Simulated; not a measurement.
The numbers below are computed, except where a source is named.
Minus the highest occupied eigenvalue as an estimate of the ionisation energy, Nb20+ to Nb39+. The LB94 potential has the -1/r tail that LDA and GGA lack but no energy functional. Level of theory: Dirac Kohn-Sham, LB94 model potential, spin-unpolarised, spherical densities, finite nucleus; open shells fill j = l - 1/2 first; Fermi nuclear charge, rms radius 4.324 fm (a radial shooting solver on a logarithmic mesh with Libxc functionals).

species  configuration   HOMO  -e(HOMO) (eV)  <r> (bohr)  IE, NIST (eV)       kind
Nb20+         [Ar] 3d3  3d3/2         868.20       0.367            877     theory
Nb21+         [Ar] 3d2  3d3/2         930.03       0.360            940     theory
Nb22+         [Ar] 3d1  3d3/2         993.40       0.354           1000     theory
Nb23+             [Ar]  3p3/2         1172.2       0.393           1176  semi-emp.
Nb24+     [Ne] 3s2 3p5  3p3/2         1231.2       0.389           1231  semi-emp.
Nb25+     [Ne] 3s2 3p4  3p3/2         1291.0       0.384           1294  semi-emp.
Nb26+     [Ne] 3s2 3p3  3p3/2         1351.7       0.380           1368  semi-emp.
Nb27+     [Ne] 3s2 3p2  3p1/2         1436.7       0.369           1439  semi-emp.
Nb28+     [Ne] 3s2 3p1  3p1/2         1500.1       0.365           1488  semi-emp.
Nb29+         [Ne] 3s2  3s1/2         1629.3       0.378           1626  semi-emp.
Nb30+         [Ne] 3s1  3s1/2         1691.4       0.375         1685.0  semi-emp.
Nb31+             [Ne]  2p3/2         3991.2       0.136           4020  semi-emp.
Nb32+     [He] 2s2 2p5  2p3/2         4162.5       0.134           4187  semi-emp.
Nb33+     [He] 2s2 2p4  2p3/2         4336.3       0.133           4369  semi-emp.
Nb34+     [He] 2s2 2p3  2p3/2         4512.3       0.131           4540  semi-emp.
Nb35+     [He] 2s2 2p2  2p1/2         4802.3       0.126           4815  semi-emp.
Nb36+     [He] 2s2 2p1  2p1/2         4987.2       0.124           5011  semi-emp.
Nb37+         [He] 2s2  2s1/2         5257.4       0.147           5265  semi-emp.
Nb38+         [He] 2s1  2s1/2         5412.9       0.146         5426.1     theory
Nb39+             [He]  1s1/2          22597      0.0358        22648.0     theory

Reference values: NIST Atomic Spectra Database (exp. = measured, semi-emp. = semi-empirical, theory = theoretical value adopted there). Spin polarisation and multiplet splitting are left out.

Beside tabulated values, note that spin-unpolarised runs miss the spin-polarisation part of the exchange energy of open shells.

Run times: 20 timed runs behind this took 0.02 to 0.08 s of wall time each (median 0.05 s), on one thread (processor not recorded).
